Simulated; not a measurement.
A made-up structure of C$_{2}$H$_{4}$BN, closed shell:

B1  (2.720, -0.586, -0.023)
C2  (1.352, -0.372, -0.496)
N3  (0.236, 0.236, -0.508)
C4  (-0.888, -0.019, 0.388)
H5  (3.770, -1.048, 0.053)
H6  (-1.112, 0.886, 0.958)
H7  (-0.605, -0.825, 1.060)
H8  (-1.769, -0.300, -0.194)
(Å)

It is relaxed with PBE-D4/def2-SVP and then PBE0-D4/def2-TZVP. Atoms count as bonded within 1.22 times the sum of their covalent radii (H–H: 0.88 Å). The end point is not checked to be a true minimum.

Q: Does its bonding change? (A judgement: the text doesn't fix the answer.)

A: Computed: No: no bond forms or breaks.

Where it ends: The first stage lowers the energy by 0.56 eV in 10 steps. It ends as C₂H₄BN ([BH][C][N][CH3]):
B1  (2.641, -0.698, -0.127)
C2  (1.382, -0.169, -0.277)
N3  (0.268, 0.337, -0.453)
C4  (-0.847, -0.039, 0.386)
H5  (3.726, -1.125, -0.032)
H6  (-1.236, 0.867, 0.857)
H7  (-0.586, -0.782, 1.145)
H8  (-1.643, -0.419, -0.261)
(Å)

Labels in which every atom is bracketed show which atoms are joined, not bond orders.

For scale, one of the runs: PBE0-D4/def2-TZVP relaxation, 148 basis functions, launched by `dft run in.yaml --threads 2 --pin off --events-out ev --progress --plain --max-ram 4352MiB`. The run took about 20 s on 2 CPU threads of an Intel Xeon Platinum 8175M (shared host).
